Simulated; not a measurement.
Reaction (substitution at a C–N bond): `C/C=N/C` + `C[Si](O)(O)Br` → `CO[Si](C)(O)Br` + `CC=N`

Program: an electronic-structure code. Geometries: PBE0-D4/def2-TZVP. ΔE: electronic, gas phase. CCSD(T)/CBS is the MP2 limit (def2-TZVPP, def2-QZVPP) plus CCSD(T) − MP2 in def2-TZVPP, frozen cores. Functionals use def2-TZVPP. B3LYP here is the variant with VWN-RPA as its local correlation; programs differ in this. For Br outer-core shells are correlated without core-valence functions, which leaves a few kJ/mol of doubt a bond. Scalar relativity is left out up to krypton. One conformer a species, not always the lowest.

`C/C=N/C`:

Cartesian coordinates in Å:
```
C 0.186 -1.819 0.315
C 0.226 -0.333 0.268
N -0.472 0.338 -0.538
C -0.359 1.771 -0.502
H 1.182 -2.234 0.135
H -0.123 -2.162 1.308
H -0.507 -2.204 -0.432
H 0.905 0.164 0.981
H -1.342 2.206 -0.301
H 0.353 2.139 0.252
H -0.050 2.134 -1.486
```

`C[Si](O)(O)Br`:

Cartesian coordinates in Å:
```
C 0.112 -0.332 -1.381
Si 0.044 0.055 0.416
O -1.058 1.198 0.808
O -0.309 -1.328 1.199
Br 2.033 0.849 1.088
H 0.386 0.553 -1.957
H -0.868 -0.679 -1.718
H 0.845 -1.116 -1.578
H -0.735 2.084 0.977
H -0.450 -1.283 2.146
```

`CO[Si](C)(O)Br`:

```xyz
13

C     0.397    1.714    1.045
O    -0.294    1.164   -0.053
Si   -0.031   -0.285   -0.747
C    -0.503   -1.725    0.300
O    -0.891   -0.351   -2.125
Br    2.161   -0.404   -1.204
H     0.030    2.729    1.200
H     1.474    1.750    0.857
H     0.217    1.136    1.958
H    -0.283   -2.661   -0.217
H     0.048   -1.718    1.242
H    -1.573   -1.690    0.519
H    -0.750    0.340   -2.775
```

`CC=N`:

Z-matrix (Å, degrees):
```
C
C 1 1.493
H 1 1.092 2 111.6
H 1 1.094 2 110.3 3 -121.2
H 1 1.094 2 110.3 3 121.2
N 2 1.263 1 127.9 3 0.0
H 2 1.095 1 115.5 3 -180.0
H 6 1.023 2 110.6 1 0.0
```

**Question.** Is it downhill or uphill in electronic energy at CCSD(T)/CBS, and by how much? (Best estimate.)

**Answer.** The program gave: Uphill: ΔE = +40.1 kJ/mol.

**Question.** What do these levels give: ωB97X-V, r2SCAN, B3LYP, CCSD/def2-TZVPP, HF/CBS(def2), CCSD/CBS(def2)? (Estimate.)

**Answer.** The calculation gave: ωB97X-V 37.3, r2SCAN 42.9, B3LYP 40.9, CCSD/def2-TZVPP 38.2, HF/CBS(def2) 33.5, CCSD/CBS(def2) 39.4 kJ/mol.

Largest T1 diagnostic among the species: 0.012.

In def2-TZVPP, CCSD(T) changes the Hartree–Fock value by +5.1 kJ/mol (the triples alone add +0.7 kJ/mol) and MP2 changes it by +10.5 kJ/mol. The D4 term adds −3.5 kJ/mol with B3LYP and −2.2 kJ/mol with PBE0; it sums over pairs of atoms, weighted by their polarisabilities, and B3LYP, whose exchange is more repulsive, gets the larger term.

Wall times of runs on species here (8 to 13 atoms): PBE0-D4/def2-TZVPP single point (4 runs), 1.1 to 5.5 s each on 2 threads, plus one NVIDIA H100 GPU for one of the runs; MP2/def2-QZVPP single point (4 runs), 6.5 to 30 s each on 2 threads, plus one NVIDIA H100 GPU for 2 of the runs; CCSD(T)/def2-TZVPP single point (4 runs), 9 s to 2 min each on 2 threads, plus one NVIDIA H100 GPU for 2 of the runs; PBE0-D4/def2-TZVP vibrational analysis (3 runs), 29 s to 2.5 min each on 2 threads, plus one NVIDIA H100 GPU for one of the runs. They ran on AMD EPYC 7R13 or Arm Neoverse V1 (where recorded). Some hosts and some GPUs were shared with other jobs. The program was a development build.
